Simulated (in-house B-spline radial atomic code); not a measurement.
The outermost shell (largest non-relativistic mean radius) with and without relativity; Dirac values are averaged over j. Computed with an all-electron radial atomic-structure program (B-spline basis): non-relativistic Hartree-Fock and Dirac-Hartree-Fock, averages of the configuration (point nuclei without relativity, finite nuclei with it).

For ions that NIST doesn't list, the configuration is carried over from the isoelectronic series.

| ion | configuration | outermost shell | radius non-relativistic (bohr) | radius Dirac (bohr) | radius change (%) | level non-relativistic (eV) | level Dirac (eV) | spin-orbit splitting (eV) |
| --- | --- | --- | --- | --- | --- | --- | --- | --- |
| B4+ | 1s1 | 1s | 0.3 | 0.29987 | -0.044384 | -340.142 | -340.26 | - |
| N4+ | [He] 2s1 | ? | ? | ? | ? | ? | ? | ? |
| Ce4+ | [Kr] 4d10 5s2 5p6 | 5p | 1.6731 | 1.6505 | -1.3502 | -65.638 | -66.281 | 3.4141 |
| Er4+ | [Xe] 4f10 | 5p | 1.4313 | 1.3902 | -2.8717 | -76.685 | -78.864 | 6.7434 |
| Yb4+ | [Xe] 4f12 | 5p | 1.3944 | 1.3498 | -3.1958 | -78.674 | -81.235 | 7.6182 |
| Db4+ | [Rn] 5f14 6d1 | ? | ? | ? | ? | ? | ? | ? |
| Sg4+ | [Rn] 5f14 6d2 | 6d | 1.8424 | 1.8914 | 2.6609 | -47.510 | -45.172 | 1.6539 |
| Bh4+ | [Rn] 5f14 6d3 | 6d | 1.7771 | 1.8218 | 2.5164 | -49.733 | -47.314 | 1.9514 |
| Lv4+ | [Rn] 5f14 6d10 7s2 | 7s | 2.377 | 1.8628 | -21.632 | -45.700 | -61.267 | - |

(1) Fill in the row of N4+.

(2) Fill in the row of Db4+.

Answers

(1) outermost shell: 2s; radius non-relativistic (bohr): 1.0525; radius Dirac (bohr): 1.0517; radius change (%): -0.074735; level non-relativistic (eV): -97.712; level Dirac (eV): -97.777.

(2) outermost shell: 6d; radius non-relativistic (bohr): 1.9145; radius Dirac (bohr): 1.9684; radius change (%): 2.817; level non-relativistic (eV): -45.277; level Dirac (eV): -43.024; spin-orbit splitting (eV): 1.3767.

Cost: 18 timed runs behind this needed 0.01 to 2.1 s of wall time each (median 0.17 s), on one thread (processor not recorded).
